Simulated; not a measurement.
The gradient vanishes at this geometry of AsH4 (point group D4h).

```xyz
5

As     0.0000     0.0000     0.0000
H      1.5865     0.0000     0.0000
H      0.0000     1.5865     0.0000
H     -1.5865     0.0000     0.0000
H      0.0000    -1.5865     0.0000
```
Charge 0, spin multiplicity 2.

### Question
A frequency calculation with PBE/def2-TZVP, unrestricted follows. What does it show?

### Answer
First-order saddle, 2398i cm⁻¹. Modes (cm⁻¹): 2398i, 285, 1104, 1104, 1384, 1702, 1784, 1784, 1965. The lowest imaginary mode moves mainly H2, H3, H4, H5. Stepping along it and relaxing lowers the energy by 21.8 kcal/mol: the bonds are kept, in a shape that is four-coordinate with largest angles of 146° and 146° (that point against this one: sorted bond angles differing by up to 34°), and the point group is then D2d (first-order saddle, 1137i cm⁻¹). Further pushes lead 19.3 kcal/mol lower still, to a minimum (same bonds, four-coordinate with largest angles of 174° and 95°; C2v). At the final point <S²> = 0.76.
